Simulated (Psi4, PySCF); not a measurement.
Here is a job for Psi4.
```
memory 2 GB

molecule {
0 1
Al    1.35802016    0.01634405   -0.02034823
Al   -1.35802016   -0.01634405    0.02034823
F    -0.01434739    1.19837546    0.00502590
O     2.07830970    0.01884421    1.43971609
H     2.36678436    0.01854016    2.33571943
O     2.09992097    0.03132440   -1.47436273
H     2.17978210    0.03621964   -2.41360397
F     0.01434739   -1.19837546   -0.00502590
O    -2.09992097   -0.03132440    1.47436273
H    -2.17978210   -0.03621964    2.41360397
O    -2.07830970   -0.01884421   -1.43971609
H    -2.36678436   -0.01854016   -2.33571943
}

set {
  basis sto-3g
  freeze_core true
  mp2_type conv
  scf_type pk
  puream true
  d_convergence 1e-8
}

energy('mp2')
print_variables()
```

**Question.** Give the equivalent PySCF input.

**Answer.** Several could match; the one computed here: 
```python
from pyscf import gto, scf, mp

mol = gto.M(
    atom='''
Al    1.35802016    0.01634405   -0.02034823
Al   -1.35802016   -0.01634405    0.02034823
F    -0.01434739    1.19837546    0.00502590
O     2.07830970    0.01884421    1.43971609
H     2.36678436    0.01854016    2.33571943
O     2.09992097    0.03132440   -1.47436273
H     2.17978210    0.03621964   -2.41360397
F     0.01434739   -1.19837546   -0.00502590
O    -2.09992097   -0.03132440    1.47436273
H    -2.17978210   -0.03621964    2.41360397
O    -2.07830970   -0.01884421   -1.43971609
H    -2.36678436   -0.01854016   -2.33571943
''',
    basis='sto-3g',
    verbose=4,
)

mf = scf.RHF(mol)
mf.kernel()

pt = mp.MP2(mf, frozen=16)
pt.kernel()
print('E(MP2) = %.10f' % pt.e_tot)
```

Both were run: Psi4 gave -972.255692 Eh and PySCF -972.255692 Eh, 0.000 mEh apart.
